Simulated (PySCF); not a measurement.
Some computed properties have been withheld. Give your best values.

Compound: Cu(AsMe3)Me, C4H12AsCu (singlet state).
Geometry (PBE0-D3(BJ)/def2-SVP, Å), atoms numbered from 1 in this order:
```
atom  x, y, z in Å
Cu1    0.0059    0.0093   -1.8460
As2   -0.0089    0.0050    0.4727
C3     1.7081    0.1720    1.3710
C4    -1.0216    1.4034    1.3681
C5    -0.7233   -1.5790    1.3460
H6     1.5845    0.1390    2.4632
H7     2.1763    1.1234    1.0821
H8     2.3651   -0.6486    1.0500
H9    -0.6306    2.3838    1.0624
H10   -2.0749    1.3399    1.0612
H11   -0.9498    1.3029    2.4609
H12   -1.7692   -1.7197    1.0399
H13   -0.1480   -2.4582    1.0248
H14   -0.6693   -1.4840    2.4403
C15    0.0234    0.0070   -3.7719
H16   -0.9999    0.0243   -4.1881
H17    0.5229   -0.8900   -4.1791
H18    0.5528    0.8865   -4.1800
```

```json
{"property": "rotational constants A, B, C", "level": "PBE0-D3(BJ)/def2-SVP", "value": "3.253, 0.849, 0.849 GHz"}
{"property": "dipole moment", "level": "CAM-B3LYP/def2-SVPD", "value": "?"}
{"property": "HOMO energy", "level": "CAM-B3LYP/def2-SVPD", "value": "-6.77 eV"}
{"property": "LUMO energy", "level": "CAM-B3LYP/def2-SVPD", "value": "0.58 eV"}
{"property": "lowest singlet excitation", "level": "TDDFT CAM-B3LYP/def2-SVPD", "value": "4.39 eV (282 nm, f = 0.078 summed over 2 states within 0.01 eV)"}
{"property": "strongest line among the 15 lowest singlet transitions", "level": "TDDFT CAM-B3LYP/def2-SVPD", "value": "?"}
{"property": "lowest triplet excitation (Tamm–Dancoff)", "level": "TDA CAM-B3LYP/def2-SVPD", "value": "3.98 eV"}
{"property": "static isotropic polarisability", "level": "CAM-B3LYP/def2-SVPD", "value": "109.2 au"}
{"property": "electronic spatial extent ⟨r²⟩ about the centre of nuclear charge", "level": "CAM-B3LYP/def2-SVPD", "value": "?"}
{"property": "13C chemical shifts (computed TMS as zero) by class", "level": "GIAO B3LYP/pcSseg-1 (pcSseg-2 on Cu)", "value": "13.9 (C3/C4/C5), -15.3 (C15) ppm"}
{"property": "1H chemical shifts (computed TMS as zero) by class", "level": "GIAO B3LYP/pcSseg-1 (pcSseg-2 on Cu)", "value": "0.96 (H6/H7/H8/H9/H10/H11/H12/H13/H14), -0.68 (H16/H17/H18) ppm"}
{"property": "largest of the computed one-bond spin–spin couplings (means over like bonds)", "level": "PBE/pcJ-1 (pcSseg-1 on As, pcSseg-1 on Cu), spin–dipole term left out", "value": "13C–1H +129.3 (C3–H6 and 8 like it), 13C–1H +116.6 (C15–H16 and 2 like it) Hz"}
{"property": "core binding energies", "level": "ΔSCF SCAN, pcX-2 on the ionised atom (unc-x2c-TZVPall on a metal), pcseg-1 elsewhere, spin-free X2C, 2p3/2 from a spin–orbit splitting computed afterwards within the 2p shell", "value": "C1s 288.0 (C15), C1s 290.8 (C3/C4/C5), Cu2p3/2 937.0 (Cu1) eV"}
```

Gas-phase values; electronic properties from PySCF, density fitting. Isolated species at its PBE0-D3(BJ)/def2-SVP geometry, gas phase. Metal 2p energies of this one-determinant scheme are less reliable than its 1s energies. The calculation (core ionisation apart) is non-relativistic and has no spin–orbit coupling, an omission that weighs most on arsenic. Atoms bound to As lack the heavy atom's spin–orbit term in their shielding, so their NMR values are less reliable. NMR classes are plain means over equivalent atoms (diastereotopic ones count apart unless rotation or inversion swaps them), as if these changed places fast; in this geometry the members of some classes differ.

Task: What is the electronic spatial extent ⟨r²⟩ about the centre of nuclear charge?

Result: 1538 bohr².

Task: What is the strongest line among the 15 lowest singlet transitions?

Result: S14 at 6.00 eV (207 nm, f = 0.181).

Task: What is the dipole moment?

Result: 6.79 D.

The largest Löwdin shares of the HOMO are 0.40 on C15 and 0.34 on Cu1. In wavenumbers S1 is 35400 cm⁻¹ (1 eV = 8065.54 cm⁻¹). The vertical singlet–triplet gap S1 − T1 is 0.41 eV (TDDFT singlet less Tamm–Dancoff triplet).

Run times: 5 timed runs behind this (inputs of 18 atoms) took 59 s to 2.9 min of wall time each (median 2.2 min), on one thread of Arm Neoverse V1. Among them: B3LYP/pcSseg-1 Cu:pcSseg-2 NMR shielding, 59 s; TDDFT CAM-B3LYP/def2-SVPD, 2.6 min; PBE0-D3(BJ)/def2-SVP geometry optimisation, 2.9 min. Each time covers all that its run computed. The hosts were shared with other jobs, which can slow a run.
